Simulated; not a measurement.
`O=C=C=C[SiH3]` + `OBN[SiH3]` → `OBN([SiH3])[SiH3]` + `C=C=C=O`  (ligand exchange at the Si–C bond)

Gas-phase electronic energies from the program, PBE0-D4/def2-TZVP geometries. CCSD(T)/CBS adds triple-zeta CCSD(T) − MP2 to the extrapolated MP2 energy (def2 sets, frozen cores). DFT in def2-TZVPP. One conformer a species, not always the lowest.

`O=C=C=C[SiH3]`:

```xyz
9

O     2.228    2.111    1.367
C     1.673    1.409    0.621
C     1.218    0.682   -0.344
C     0.321   -0.148   -0.850
Si   -1.181   -0.764    0.096
H     0.460   -0.496   -1.877
H    -1.145   -2.250    0.155
H    -1.161   -0.185    1.460
H    -2.414   -0.358   -0.629
```

`OBN[SiH3]`:

```xyz
10

O     0.333   -1.652   -0.644
B    -0.725   -1.112    0.036
N    -0.638    0.250    0.388
Si    0.698    1.309    0.034
H     0.218   -2.578   -0.855
H    -1.687   -1.773    0.323
H    -1.419    0.643    0.889
H     0.915    1.447   -1.429
H     1.957    0.829    0.656
H     0.349    2.637    0.602
```

`OBN([SiH3])[SiH3]`:

Cartesian coordinates in Å:
```
O 1.393 -1.871 0.064
B 1.327 -0.512 0.201
N 0.059 0.102 0.023
Si -0.160 1.823 0.172
Si -1.320 -0.911 -0.358
H 2.272 -2.229 0.195
H 2.308 0.129 0.464
H -0.679 2.395 -1.099
H 1.148 2.443 0.499
H -1.141 2.133 1.245
H -1.131 -1.626 -1.644
H -2.482 0.011 -0.485
H -1.595 -1.886 0.724
```

`C=C=C=O`:

Z-matrix (Å, degrees):
```
C
C 1 1.318
H 1 1.090 2 122.6
H 1 1.088 2 121.5 3 -180.0
C 2 1.290 1 150.7 3 -0.0
O 5 1.163 2 170.9 1 -180.0
```

| level | ΔE (kJ/mol) |
| --- | --- |
| PBE | -34.6 |
| CCSD(T)/def2-TZVPP | -49.6 |

Q: What does CCSD(T)/CBS give? (An estimate is asked.)

A: Computed: -49.0 kJ/mol. The listed levels differ from it by 14.4, -0.6 kJ/mol.

Largest T1 diagnostic among the species: 0.018.

The D4 term adds −6.4 kJ/mol with B3LYP and −3.5 kJ/mol with PBE0; it sums over pairs of atoms, weighted by their polarisabilities, and B3LYP, whose exchange is more repulsive, gets the larger term. From PBE to PBE0 (25 % exact exchange), in def2-TZVPP and without D4, ΔE moves by −5.0 kJ/mol.

B3LYP here is the variant with VWN-RPA as its local correlation; programs differ in this.

CCSD(T)/CBS has its own doubt, a few kJ/mol and more with outer-core shells, so smaller differences from it don't rank the levels.

Wall times of runs on species here (6 to 13 atoms): PBE0-D4/def2-TZVPP single point (4 runs), 1.2 to 4.3 s each on 2 to 4 threads; PBE0-D4/def2-TZVP relaxation (4 runs), 12 to 42 s each on 2 to 4 threads; CCSD(T)/def2-TZVPP single point (4 runs), 17 s to 4.4 min each on 2 to 4 threads; PBE0-D4/def2-TZVP vibrational analysis (3 runs), 38 s to 2.6 min each on 2 threads. They ran on various AMD EPYC, Arm Neoverse and Intel Xeon processors. The hosts were shared with other jobs. The program was a development build.
